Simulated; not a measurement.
Geometry (Å), basis def2-TZVPD:
```xyz
2

C      0.00000     0.00000    -0.62581
N      0.00000     0.00000     0.53641
```

Output of a run of the program:

```
WARN dft: RAYON_NUM_THREADS=1 ignored (pool sized by the plan → 1); use --threads N
Functional definition: wB97X-V
integrals: 0.01 GiB planned
353 factors; their error is unknown
integrals: 0.04 GiB planned
86 factors; integrals over basis functions are off by at most 7.7e-5 eV
mean field: 0.21 GiB planned
mean field evaluation 1: about -2520.6458 eV, gradient 2.4e1 eV
mean field evaluation 2: about -2516.6994 eV, gradient 3.9e1 eV
mean field evaluation 4: about -2522.7768 eV, gradient 8.1e-1 eV
mean field evaluation 8: about -2522.8173 eV, gradient 1.1e-1 eV
mean field evaluation 16: about -2522.8244 eV, gradient 3.3e-4 eV
mean field -2522.82442172 eV, -92.7120874665 hartree, gradient 4.2e-5 eV, S^2 0.759764; 1 other end points of the search recorded, 0 dependent functions left out
the calculation of the forces begins
reference -2522.82442087 eV, -92.7120874352 hartree; 7, 6 occupied and 67, 68 virtual orbitals, 353 factors
Total energy: -2522.82442087 eV, -92.7120874352 hartree
Atom 0 at    -0.000000    -0.000000    -0.625813 Å, force     0.000000     0.000000     0.129934 eV/Å
Atom 1 at     0.000000     0.000000     0.536411 Å, force     0.000000    -0.000000    -0.129934 eV/Å
Dipole moment:     0.000000    -0.000000    -0.316395 e Å
```

### Question
Write an input that produces this run.

### Answer
This is not unique; one that fits is 
Input:
```yaml
crystal:
  periodic: [false, false, false]
  atoms:
    - {symbol: C, position_ang: [-0.00000000, -0.00000000, -0.62581252]}
    - {symbol: N, position_ang: [0.00000000, 0.00000000, 0.53641073]}
basis:
  gaussian:
    orbitals: def2-TZVPD
hamiltonian:
  xc: {name: wB97X-V}
magnetization: {spin_polarized: true, initial_magnetization: 1}
output: {forces: true}
```
